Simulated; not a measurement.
The cluster Si2Ge3. Charge 0, multiplicity 1. Geometry PBE-D4/def2-SVP, basis def2-TZVP.

Cartesian coordinates in Å:
```
Si 0.541 -0.163 -1.075
Si -1.513 0.698 -1.438
Ge -0.386 -0.953 1.300
Ge 2.016 -1.064 0.484
Ge -0.657 1.482 0.729
```

```json
{"run": "A", "HOMO (eV)": "-5.58", "LUMO (eV)": "-3.88"}
{"run": "B", "HOMO (eV)": "-6.13", "LUMO (eV)": "-3.24"}
{"run": "C", "HOMO (eV)": "-8.24", "LUMO (eV)": "-1.48"}
{"run": "D", "HOMO (eV)": "-5.35", "LUMO (eV)": "-3.82"}
```

LC-ωPBE has ω = 0.4 bohr⁻¹. Another isomer (singlet) lies 0.07 eV lower at PBE0-D4/def2-TZVP; other spin states weren't run for this one.

Task: The runs used LC-ωPBE, PBE, PBE0, r2SCAN. Estimate which is which.

Result: A r2SCAN (0 % exact exchange); B PBE0 (25 % exact exchange); C LC-ωPBE (range-separated); D PBE (0 % exact exchange). Exact exchange lowers occupied and raises empty levels; among semilocal functionals meta-GGAs tend to open the gap a little, and such runs are hard to tell apart. The gap grows from 1.53 eV (PBE) to 6.76 eV (LC-ωPBE). The restricted singlet is unstable towards broken spin symmetry in Hartree–Fock (as tested in another run); at r2SCAN-D4/def2-TZVP, PBE0-D4/def2-TZVP, LC-ωPBE/def2-TZVP, PBE-D4/def2-TZVP this wasn't settled.

Wall times with 5 atoms in the input: PBE-D4/def2-TZVP single point, 2.3 s; LC-wPBE/def2-TZVP single point, 3.4 s; r2SCAN-D4/def2-TZVP single point, 4.4 s; PBE0-D4/def2-TZVP single point, 5.5 s. They ran on 4 threads of Intel Xeon at 2.6 GHz. The times give a sense of scale, and aren't a controlled comparison. The hosts were shared, and the program was a development build.
